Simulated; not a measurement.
All-electron atom: neutral oxygen in [He] 2s2 2p4.

Calculated with a radial shooting solver on a logarithmic mesh with Libxc functionals: scalar-relativistic Kohn-Sham, r2SCAN, spin-polarised, spherical densities, finite nucleus; open shells are filled with parallel spins first; meta-GGA in the generalised Kohn-Sham scheme; Fermi nuclear charge, rms radius 2.6991 fm.

Energy parts (hartree):
total: -75.09032
kinetic: 74.99395
electron-nucleus: -178.25773
Hartree: 36.56473
exchange-correlation: -8.39128

Orbitals (lengths in bohr, moments of r in powers of bohr; <r^-3> diverges for s and p1/2):
\begin{tabular}{lrrrrr}
orbital & occ. & eigenvalue (hartree) & <r> & <r^-3> & <1/r> \\ \hline
1s up & 1 & -19.12946 & 0.1996 & - & 7.632 \\
1s down & 1 & -19.06905 & 0.1988 & - & 7.651 \\
2s up & 1 & -0.99158 & 1.123 & - & 1.301 \\
2s down & 1 & -0.83583 & 1.166 & - & 1.249 \\
2p up & 3 & -0.40258 & 1.213 & 5.330 & 1.134 \\
2p down & 1 & -0.24933 & 1.354 & 4.592 & 1.048 \\
\end{tabular}

The highest occupied level is 2p down at -6.785 eV. Summed over all electrons, <r^2> = 11.55 bohr^2, which gives a Langevin (diamagnetic) susceptibility term of -9.14 x 10^-6 cm^3/mol. The density falls to 0.001 e/bohr^3 at r = 3.25 bohr.

Cost: the run behind this needed 0.1 s of wall time on one thread (processor not recorded).
